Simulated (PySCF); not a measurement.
SMILES Cl[SiH2]C[SiH2]Cl (CH6Cl2Si2) (CAM-B3LYP/def2-SVP optimised geometry):

```
11

Si    -0.428     0.832     0.000
Cl    -1.057     2.810     0.000
C     -1.090    -0.014    -1.535
Si    -0.291    -1.640    -1.991
Cl    -0.111    -2.810    -0.283
H     -0.946     0.194     1.232
H      1.057     0.832     0.000
H     -0.959     0.671    -2.390
H     -2.175    -0.162    -1.409
H      1.075    -1.419    -2.529
H     -1.107    -2.392    -2.976
```

Level of theory: CAM-B3LYP/def2-TZVP (PySCF 2.14.0).

Q: What are the frontier orbital energies and the dipole moment?

A: HOMO-2 -10.43 eV, HOMO-1 -10.29 eV, HOMO -10.02 eV, LUMO 0.89 eV, LUMO+1 1.26 eV; dipole moment 1.63 D.

On the same geometry PySCF with PBE/def2-TZVP gives HOMO-2 -7.67 eV, HOMO-1 -7.55 eV, HOMO -7.37 eV, LUMO -1.04 eV, LUMO+1 -0.61 eV; dipole moment 1.54 D.

Meta-Löwdin charges at CAM-B3LYP/def2-TZVP: Si1 0.73, Cl2 -0.32, C3 -0.72, Si4 0.74, Cl5 -0.32, H6 -0.10, H7 -0.11, H8 0.15, H9 0.14, H10 -0.10, H11 -0.10.
